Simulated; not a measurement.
Two isomers of C3H7BFN: A = `C=CB(N)CF`, B = `N=CBCCF`.

Calculated with an electronic-structure code (gas phase, PBE0-D4/def2-TZVP geometries, no zero-point term in ΔE). CCSD(T)/CBS adds triple-zeta CCSD(T) − MP2 to the extrapolated MP2 energy (def2 sets, frozen cores). Functionals use def2-TZVPP. B3LYP here is the variant with VWN-RPA as its local correlation; programs differ in this. Each species was taken in one conformer, which may not be the lowest.

A:

```xyz
13

C    -0.932    0.298   -1.949
C    -0.756   -0.414   -0.837
B     0.111    0.055    0.370
N     0.251    1.412    0.666
C     0.847   -0.996    1.302
F     0.741   -2.301    0.828
H    -0.479    1.278   -2.081
H    -1.513   -0.069   -2.790
H    -1.195   -1.409   -0.801
H    -0.246    2.128    0.165
H     0.831    1.770    1.406
H     1.916   -0.770    1.404
H     0.424   -0.982    2.315
```

B:

Z-matrix (Å, degrees):
```
C
C 1 1.509
B 1 1.559 2 117.4
H 1 1.102 2 109.2 3 121.1
H 1 1.098 2 110.3 3 -125.8
F 2 1.389 1 109.5 3 59.0
H 2 1.095 1 111.6 3 -59.8
H 2 1.094 1 112.4 3 177.9
C 3 1.566 1 125.0 2 9.9
H 3 1.202 1 118.7 2 -174.7
N 9 1.277 3 122.7 1 158.0
H 9 1.095 3 121.7 1 -17.7
H 11 1.025 9 109.6 3 5.2
```

(1) Which isomer does CCSD(T)/CBS put lower? Give the gap. (Estimate.)

(2) Give E(B) − E(A) in kJ/mol with B3LYP, MP2/def2-TZVPP, CCSD/def2-TZVPP, B2PLYP, r2SCAN-D4, HF/def2-TZVPP, PBE-D4. (Best estimate.)

Largest T1 diagnostic: 0.012.

Answers

(1) The calculation gave: A, by 181.9 kJ/mol.

(2) Computed: B3LYP 183.2, MP2/def2-TZVPP 183.2, CCSD/def2-TZVPP 177.5, B2PLYP 182.3, r2SCAN-D4 184.7, HF/def2-TZVPP 174.7, PBE-D4 180.7. None reverses the order clearly.

Wall-clock times of runs on species here (13 atoms): PBE-D4/def2-TZVPP single point (2 runs), 3 s each; PBE0-D4/def2-TZVPP single point (2 runs), 3.2 to 4.2 s each; r2SCAN-D4/def2-TZVPP single point (2 runs), 6 s each; PBE0-D4/def2-TZVP relaxation (2 runs), 64 to 73 s each; PBE0-D4/def2-TZVP vibrational analysis, 5.5 min; CCSD(T)/def2-TZVPP single point (2 runs), 5.3 to 5.8 min each. They ran on 4 threads of Arm Neoverse V1 or Intel Xeon Platinum 8375C. The hosts were shared, and the program was a development build.
